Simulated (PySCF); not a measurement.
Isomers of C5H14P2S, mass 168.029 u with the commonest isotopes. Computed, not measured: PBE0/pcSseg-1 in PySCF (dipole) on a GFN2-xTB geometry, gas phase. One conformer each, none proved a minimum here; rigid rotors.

Question: Order these by out-of-plane moment Σ m c² = (Ia + Ib − Ic)/2, smallest first.
A. `[CH3:1][P:2]([CH3:3])[CH2:4][P:5]([CH3:6])([CH3:7])=[S:8]` with C1–P2–C4–P5 -177°, P2–C4–P5–C6 -153°
B. `[CH3:1][CH2:2][P@@:3]([CH3:4])(=[S:5])[P:6]([CH3:7])[CH3:8]` with C1–C2–P3–C4 60°, C2–P3–P6–C7 -173°
C. `[CH3:1][CH2:2][P@@:3]([PH2:4])(=[S:5])[CH:6]([CH3:7])[CH3:8]` with C1–C2–P3–P4 51°, C2–P3–P4–H 151° and 58°, C2–P3–C6–C7 -65°
D. `[CH3:1][C:2]([CH3:3])([CH3:4])[P@:5]([CH3:6])([PH2:7])=[S:8]` with C2–P5–P7–H 171° and -97°
E. `[CH3:1][CH2:2][CH2:3][P@@:4]([PH2:5])(=[S:6])[CH2:7][CH3:8]` with C1–C2–C3–P4 -175°, C2–C3–P4–P5 -61°, C3–P4–P5–H -174° and 94°, C3–P4–C7–C8 71°
F. `[CH3:1][CH:2]([CH3:3])[P@@H:4](=[S:5])[CH2:6][CH2:7][PH2:8]` with C1–C2–P4–S5 173°, C2–P4–C6–C7 -175°, P4–C6–C7–P8 -55°, C6–C7–P8–H -172° and -79°

Answer: F (78.48 u·Å²), A (89.54 u·Å²), B (139.88 u·Å²), D (142.09 u·Å²), E (168.28 u·Å²), C (200.05 u·Å²).

Question: Order these by rotational constant B, largest first.
A. `[CH3:1][CH2:2][P@@:3]([CH3:4])(=[S:5])[P:6]([CH3:7])[CH3:8]` with C1–C2–P3–C4 60°, C2–P3–P6–C7 -173°
B. `[CH3:1][CH2:2][CH2:3][P@@:4]([PH2:5])(=[S:6])[CH2:7][CH3:8]` with C1–C2–C3–P4 -175°, C2–C3–P4–P5 -61°, C3–P4–P5–H -174° and 94°, C3–P4–C7–C8 71°
C. `[CH3:1][C:2]([CH3:3])([CH3:4])[P@:5]([CH3:6])([PH2:7])=[S:8]` with C2–P5–P7–H 171° and -97°
D. `[CH3:1][P:2]([CH3:3])[CH2:4][P:5]([CH3:6])([CH3:7])=[S:8]` with C1–P2–C4–P5 -177°, P2–C4–P5–C6 -153°
E. `[CH3:1][CH2:2][P@@:3]([PH2:4])(=[S:5])[CH:6]([CH3:7])[CH3:8]` with C1–C2–P3–P4 51°, C2–P3–P4–H 151° and 58°, C2–P3–C6–C7 -65°

Answer: C (1107 MHz), A (1083 MHz), E (1003 MHz), B (837.8 MHz), D (765.6 MHz).

Question: Order these by dipole moment, smallest first.
A. `[CH3:1][P:2]([CH3:3])[CH2:4][P:5]([CH3:6])([CH3:7])=[S:8]` with C1–P2–C4–P5 -177°, P2–C4–P5–C6 -153°
B. `[CH3:1][CH2:2][P@@:3]([PH2:4])(=[S:5])[CH:6]([CH3:7])[CH3:8]` with C1–C2–P3–P4 51°, C2–P3–P4–H 151° and 58°, C2–P3–C6–C7 -65°
C. `[CH3:1][CH:2]([CH3:3])[P@@H:4](=[S:5])[CH2:6][CH2:7][PH2:8]` with C1–C2–P4–S5 173°, C2–P4–C6–C7 -175°, P4–C6–C7–P8 -55°, C6–C7–P8–H -172° and -79°
D. `[CH3:1][CH2:2][P@@:3]([CH3:4])(=[S:5])[P:6]([CH3:7])[CH3:8]` with C1–C2–P3–C4 60°, C2–P3–P6–C7 -173°

Answer: D (3.53 D), B (3.82 D), A (4.23 D), C (4.77 D).

```
              SMILES  point group  Ia (u·Å²)  Ib (u·Å²)  Ic (u·Å²)      κ  μa (D)  μb (D)  μc (D)
     CP(C)CP(C)(C)=S           C1     280.01     660.10     761.02  -0.82    1.86    3.78    0.40
  CC(C)[P@@H](=S)CCP           C1     299.99     665.50     808.53  -0.75    1.00    4.51    1.19
 CC[P@@](C)(=S)P(C)C           C1     408.72     466.65     595.61   0.21    0.42    3.29    1.20
 CC[P@@](P)(=S)C(C)C           C1     442.61     503.88     546.40  -0.28    1.82    3.00    1.51
CC(C)(C)[P@](C)(P)=S           C1     399.64     456.42     571.88   0.17    2.11    2.65    1.56
   CCC[P@@](P)(=S)CC           C1     423.27     603.20     689.92  -0.54    0.02    3.79    0.83
```

Cost: 6 timed runs behind this (PBE0/pcSseg-1 NMR shielding; inputs of 22 atoms) took 36 s to 2.5 min of wall time each (median 2.1 min), on one thread (processor not recorded).
